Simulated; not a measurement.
Po3+, configuration [Hg] 6p1 (the NIST ground configuration). All-electron calculation, scalar-relativistic Kohn-Sham, LDA (Slater exchange, Perdew-Wang correlation), spin-unpolarised, spherical densities, finite nucleus; Fermi nuclear charge, rms radius 5.5628 fm. Program: a radial shooting solver on a logarithmic mesh with Libxc functionals.

Normalised radial functions P(r) = r R(r), r in bohr:

| r | 5s | 5d | 6p |
|---|---|---|---|
| 0.003103 | 0.2058 | 0.0003 | 0.0077 |
| 0.003612 | 0.2193 | 0.0004 | 0.0098 |
| 0.004171 | 0.2304 | 0.0006 | 0.0123 |
| 0.004856 | 0.2397 | 0.0009 | 0.0156 |
| 0.005653 | 0.2452 | 0.0014 | 0.0197 |
| 0.006529 | 0.2456 | 0.0020 | 0.0244 |
| 0.007601 | 0.2394 | 0.0030 | 0.0305 |
| 0.008849 | 0.2247 | 0.0044 | 0.0379 |
| 0.0103 | 0.1998 | 0.0065 | 0.0467 |
| 0.0119 | 0.1651 | 0.0094 | 0.0563 |
| 0.01385 | 0.1158 | 0.0138 | 0.0677 |
| 0.01612 | 0.0532 | 0.0200 | 0.0802 |
| 0.01862 | -0.0175 | 0.0282 | 0.0926 |
| 0.02168 | -0.1012 | 0.0402 | 0.1053 |
| 0.02524 | -0.1888 | 0.0566 | 0.1163 |
| 0.02938 | -0.2716 | 0.0785 | 0.1236 |
| 0.03393 | -0.3351 | 0.1052 | 0.1251 |
| 0.0395 | -0.3730 | 0.1405 | 0.1182 |
| 0.04598 | -0.3667 | 0.1830 | 0.1003 |
| 0.0531 | -0.3094 | 0.2288 | 0.0713 |
| 0.06182 | -0.1899 | 0.2799 | 0.0280 |
| 0.07197 | -0.0169 | 0.3280 | -0.0259 |
| 0.08378 | 0.1865 | 0.3640 | -0.0841 |
| 0.09676 | 0.3707 | 0.3765 | -0.1340 |
| 0.1126 | 0.5058 | 0.3543 | -0.1684 |
| 0.1311 | 0.5280 | 0.2849 | -0.1711 |
| 0.1514 | 0.4133 | 0.1707 | -0.1356 |
| 0.1763 | 0.1519 | 0.0043 | -0.0578 |
| 0.2053 | -0.2000 | -0.1893 | 0.0487 |
| 0.2389 | -0.5410 | -0.3752 | 0.1575 |
| 0.276 | -0.7429 | -0.5038 | 0.2311 |
| 0.3213 | -0.7332 | -0.5479 | 0.2466 |
| 0.374 | -0.4631 | -0.4704 | 0.1817 |
| 0.4319 | -0.0166 | -0.2823 | 0.0531 |
| 0.5028 | 0.5338 | 0.0109 | -0.1209 |
| 0.5854 | 1.0129 | 0.3503 | -0.2831 |
| 0.6815 | 1.2961 | 0.6712 | -0.3789 |
| 0.787 | 1.3377 | 0.9038 | -0.3732 |
| 0.9162 | 1.1744 | 1.0361 | -0.2556 |
| 1.067 | 0.8884 | 1.0431 | -0.0450 |
| 1.232 | 0.5976 | 0.9513 | 0.1992 |
| 1.434 | 0.3414 | 0.7859 | 0.4512 |
| 1.669 | 0.1674 | 0.5914 | 0.6478 |
| 1.944 | 0.0695 | 0.4045 | 0.7543 |
| 2.245 | 0.0255 | 0.2567 | 0.7604 |
| 2.613 | 0.0072 | 0.1420 | 0.6772 |
| 3.042 | 0.0016 | 0.0689 | 0.5325 |
| 3.513 | 0.0003 | 0.0302 | 0.3758 |
| 4.09 | 0.0000 | 0.0106 | 0.2266 |
| 4.761 | 0.0000 | 0.0031 | 0.1166 |
| 5.543 | 0.0000 | 0.0007 | 0.0503 |
| 6.401 | 0.0000 | 0.0001 | 0.0188 |
| 7.452 | 0.0000 | 0.0000 | 0.0053 |

5s: eigenvalue -201.22 eV, 4 radial nodes at r = 0.0180, 0.0729, 0.189, 0.434 bohr, <r> = 0.808 bohr, 90 % of the charge inside 1.15 bohr. 5d: eigenvalue -62.291 eV, 2 radial nodes at r = 0.177, 0.500 bohr, <r> = 1.16 bohr, 90 % of the charge inside 1.73 bohr. 6p: eigenvalue -30.382 eV, 4 radial nodes at r = 0.0671, 0.192, 0.453, 1.10 bohr, <r> = 2.35 bohr, 90 % of the charge inside 3.37 bohr.

Time and hardware: the calculation behind this took 0.13 s of wall time on one thread (processor not recorded).
